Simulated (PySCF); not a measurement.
CH₄BClF₂O, neutral, multiplicity 1. Atoms are numbered in the order given.

```xyz
10

B      0.3401     0.0781     0.4825
F     -0.0881     1.2977     0.8946
F      1.6112    -0.2321     0.8260
Cl    -0.8950    -1.2542     0.6317
C     -0.5496     0.8931    -1.9229
O      0.5233     0.2743    -1.1854
H     -0.7023     1.9280    -1.5871
H     -1.4399     0.2927    -1.7042
H     -0.3156     0.8475    -2.9946
H      1.3747     0.7188    -1.3311
```

Geometry optimised at B3LYP-D3(BJ)/def2-SVP.

Method: PBE/def2-TZVP run with PySCF.

ESP charges are fitted to the potential on shells at 1.4 to 2.0 van der Waals radii. Atomic charges (e):

```
atom  meta-Löwdin  ESP fit
----  -----------  -------
B1           0.51      ___
F2          -0.33      ___
F3          -0.32      ___
Cl4         -0.19    -0.20
C5          -0.15    -0.22
O6          -0.31      ___
H7           0.14     0.13
H8           0.16     0.16
H9           0.14     0.14
H10          0.37     0.45
```

Q: Complete the blanks. (An estimate is asked for; the answer gives what the named calculation found.)

A: 
- B1, ESP fit: 0.37
- F2, ESP fit: -0.24
- F3, ESP fit: -0.25
- O6, ESP fit: -0.36

Computed Mayer and Wiberg (Löwdin basis) orders of the bonds:
```csv
bond,Mayer,Wiberg
B1–F2,1.17,2.00
B1–F3,1.18,2.01
B1–Cl4,1.14,1.95
B1–O6,0.58,0.93
C5–O6,0.91,1.38
C5–H7,0.96,0.93
C5–H8,0.96,0.92
C5–H9,0.95,0.94
O6–H10,0.86,0.92
```
